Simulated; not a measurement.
`[OH][AlH][SbH][Cl]` + `C#COC` → `[Cl][SbH2]` + `C#CO[CH2][AlH][OH]`  (formal exchange of groups at the Sb–Al bond)

Isolated molecules relaxed with PBE0-D4/def2-TZVP; ΔE leaves out vibrations. CCSD(T)/CBS is the MP2 limit (def2-TZVPP, def2-QZVPP) plus CCSD(T) − MP2 in def2-TZVPP, frozen cores. This one scheme is used for every species. DFT in def2-TZVPP. B3LYP here is the variant with VWN-RPA as its local correlation; programs differ in this. HSE06 is defined as in plane-wave codes. def2 core potentials past Kr. For Sb outer-core shells are correlated without core-valence functions, which leaves a few kJ/mol of doubt a bond. One conformer a species, not always the lowest.

```
             level  ΔE (kJ/mol)  difference from CCSD(T)/CBS
       LDA (SPW92)         44.7                         -9.2
            PBE-D4         51.5                         -2.4
         revPBE-D4         48.1                         -5.8
           BLYP-D4         55.7                          1.8
         r2SCAN-D4         43.7                        -10.2
            B97M-V         38.0                        -15.9
          B3LYP-D4         57.0                          3.1
        r2SCANh-D4         45.6                         -8.3
        r2SCAN0-D4         48.1                         -5.8
          HSE06-D4         53.1                         -0.8
          BHLYP-D4         60.5                          6.6
      CAM-B3LYP-D4         53.6                         -0.3
           ωB97X-V         46.7                         -7.2
           ωB97M-V         45.2                         -8.7
            B2PLYP         56.9                          3.0
          PBE-QIDH         52.5                         -1.4
               PBE         53.3                         -0.6
            revPBE         56.0                          2.1
              BLYP         60.2                          6.3
            r2SCAN         44.3                         -9.6
              PBE0         54.1                          0.2
             B3LYP         59.7                          5.8
           r2SCANh         46.1                         -7.8
           r2SCAN0         48.7                         -5.2
             HSE06         54.2                          0.3
             BHLYP         60.4                          6.5
         CAM-B3LYP         54.7                          0.8
           LC-ωPBE         46.6                         -7.3
       HF/def2-SVP         79.5                         25.6
      MP2/def2-SVP         58.8                          4.9
     CCSD/def2-SVP         63.1                          9.2
     HF/def2-TZVPP         67.4                         13.5
    MP2/def2-TZVPP         53.1                         -0.8
SCS-MP2/def2-TZVPP         52.8                         -1.1
CCSD(T)/def2-TZVPP         48.3                         -5.6
     HF/def2-QZVPP         65.8                         11.9
    MP2/def2-QZVPP         55.8                          1.9
SCS-MP2/def2-QZVPP         55.2                          1.3
      HF/CBS(def2)         65.6                         11.7
    CCSD/CBS(def2)         57.9                          4.0
       CCSD(T)/CBS         53.9                            0
```

Largest T1 diagnostic among the species: 0.014.

Leaving LDA and LC-ωPBE aside and taking each functional with its dispersion term where it has one, the values spread over 22.5 kJ/mol, from B97M-V to BHLYP-D4. LDA lies −8.6 kJ/mol from PBE without D4. In def2-TZVPP, CCSD(T) changes the Hartree–Fock value by −19.1 kJ/mol (the triples alone add −4.0 kJ/mol) and MP2 changes it by −14.3 kJ/mol.

CCSD(T)/CBS has its own doubt, a few kJ/mol and more with outer-core shells, so smaller differences from it don't rank the levels.

Wall times of runs on species here (4 to 11 atoms): HSE06-D4/def2-TZVPP single point, 1.2 s on 2 threads; PBE0-D4/def2-TZVPP single point (4 runs), 1.1 to 4.7 s each on 2 to 4 threads; CAM-B3LYP-D4/def2-TZVPP single point (4 runs), 1.4 to 7 s each on 2 to 4 threads; r2SCAN-D4/def2-TZVPP single point (4 runs), 1.9 to 8 s each on 2 to 4 threads; MP2/def2-QZVPP single point (2 runs), 21 to 22 s each on 2 to 4 threads; PBE0-D4/def2-TZVP vibrational analysis (3 runs), 16 s to 2.8 min each on 2 to 4 threads. The processor was Arm Neoverse V1 (where recorded). Some hosts were shared with other jobs. The program was a development build.
